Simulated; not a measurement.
H4OSi2, SMILES `O[Si][SiH3]` (charge 0, multiplicity 3).

Cartesian coordinates (Å):
SMILES: O[Si][SiH3]
```xyz
7

O      2.2077    -0.6310    -0.1790
Si     0.9503    -0.3765     0.8719
Si    -1.1447     0.1431    -0.0200
H      2.8087     0.1018    -0.3306
H     -1.1427     1.4291    -0.7723
H     -1.6513    -0.9273    -0.9220
H     -2.0280     0.2608     1.1688
```
Charge 0, spin multiplicity 3.

**Question.** Give the CASSCF energy and the corrected energy for frozen-core SC-NEVPT2@CASSCF(2e,2o)/cc-pVTZ // PBE0-D3(BJ)/def2-TZVP.

**Answer.** 
* **CASSCF energy**: -655.0773 Ha (equal to the ROHF energy, since a triplet in (2e,2o) is a single configuration)
* **corrected energy**: -655.5275 Ha
